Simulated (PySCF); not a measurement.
Computed structure and properties of [Pb(CN)2]2+

System: [Pb(CN)2]2+ (singlet); start: template (C2v). Method: PySCF 2.14.0, RKS PBE0, Pb def2-SVP with ECP60, C def2-SVP, N def2-SVP; non-relativistic Hamiltonian with scalar-relativistic core potentials where named; density fitting; no spin-orbit coupling.

Input of the relaxation:

```python
mol = gto.M(atom='''
Pb     0.00000     0.00000    -0.23002
C      1.99440    -0.00000     0.66248
N      3.06230    -0.00000     1.14048
C     -1.99440     0.00000     0.66248
N     -3.06230     0.00000     1.14048''',
    basis={'Pb': 'def2-SVP', 'C': 'def2-SVP', 'N': 'def2-SVP'},
    ecp={'Pb': 'def2-SVP'},
    charge=2, spin=0)
mf = dft.RKS(mol, xc='PBE0')
mf.grids.atom_grid = (50, 194)
mf = mf.density_fit()  # fitting sets: Pb def2-universal-JKFIT, C def2-universal-JKFIT, N def2-universal-JKFIT
mf.conv_tol = 1e-08; mf.max_cycle = 55
mf.kernel(dm0)  # dm0: converged density of the start geometry
# quasi-Newton relaxation in Cartesian coordinates to a largest gradient under 0.00045 Eh/bohr, steps kept in the point group
```

Run from Python with OMP_NUM_THREADS=2; the lines above give its settings. Where DIIS fails, smearing, a level shift and second-order steps follow.
It took 34 s on 2 threads of Arm Neoverse V2, on a shared host, from the converged density of the start.

Course of the relaxation:

```json
{"step": "0", "energy above end (eV)": "0.6018", "largest force component within the symmetry (eV/Å)": "1.256"}
{"step": "1", "energy above end (eV)": "0.4420", "largest force component within the symmetry (eV/Å)": "1.134"}
{"step": "2", "energy above end (eV)": "0.1856", "largest force component within the symmetry (eV/Å)": "0.993"}
{"step": "3", "energy above end (eV)": "0.0896", "largest force component within the symmetry (eV/Å)": "0.782"}
{"step": "4", "energy above end (eV)": "0.0666", "largest force component within the symmetry (eV/Å)": "0.184"}
{"step": "5", "energy above end (eV)": "0.0459", "largest force component within the symmetry (eV/Å)": "0.274"}
{"step": "6", "energy above end (eV)": "0.0391", "largest force component within the symmetry (eV/Å)": "1.660"}
{"step": "7", "energy above end (eV)": "0.0227", "largest force component within the symmetry (eV/Å)": "0.171"}
{"step": "11", "energy above end (eV)": "0.0030", "largest force component within the symmetry (eV/Å)": "0.064"}
{"step": "12", "energy above end (eV)": "0.0017", "largest force component within the symmetry (eV/Å)": "0.430"}
{"step": "13", "energy above end (eV)": "0.0005", "largest force component within the symmetry (eV/Å)": "0.058"}
{"step": "14", "energy above end (eV)": "0.0002", "largest force component within the symmetry (eV/Å)": "0.036"}
{"step": "15", "energy above end (eV)": "0.0000", "largest force component within the symmetry (eV/Å)": "0.037"}
{"step": "16", "energy above end (eV)": "0.0000", "largest force component within the symmetry (eV/Å)": "0.002"}
```
(The steps between are left out.)

Relaxed geometry (D∞h):

```xyz
5

Pb    0.0000    0.0000    0.6744
C     2.0563    0.0000    0.6748
N     3.2254    0.0000    0.6759
C    -2.0563    0.0000    0.6748
N    -3.2254    0.0000    0.6759
```

```json
{"contact": "Pb1–C2 (CN)", "Å": "2.056"}
{"contact": "Pb1–C4 (CN)", "Å": "2.056"}
```

On the finer grid (75, 302):

```yaml
HOMO: -21.74 eV
LUMO: -16.61 eV
Dipole_about_the_centre_of_mass: 0.00 D
Set_of_Mulliken_populations_of_Pb1_outside_the_core_potential: s 3.59, p 6.88, d 10.08
D3_BJ_dispersion_energy_not_in_the_energies: -0.112 eV
```

```csv
atom,Mulliken (e),Löwdin (e),spin (e)
Pb1,1.44,1.64,0.00
C2,-0.08,-0.13,0.00
N3,0.36,0.31,0.00
C4,-0.08,-0.13,0.00
N5,0.36,0.31,0.00
```

On the grid (50, 194), as all that follows. Harmonic modes: a minimum; lowest 60 cm⁻¹ (negative: unstable), highest 2268 cm⁻¹, zero-point energy 0.396 eV.

Taking off one CN (charge -1, singlet; the rest: singlet) in vacuum, both parts rigid, costs 24.59 eV; the small basis without counterpoise inflates it. Most of it is the attraction of opposite charges; other ways to part are cheaper, and one spin state was tried for the rest.

Rigid scan of CN along the line from its metal:

(distance to C2 (Å), energy (eV)): (1.76, 1.242), (1.86, 0.457), (1.96, 0.095), (2.06, 0.000), (2.16, 0.065), (2.26, 0.217), (2.46, 0.611)

One start shape was tried, so this needn't be the lowest isomer.
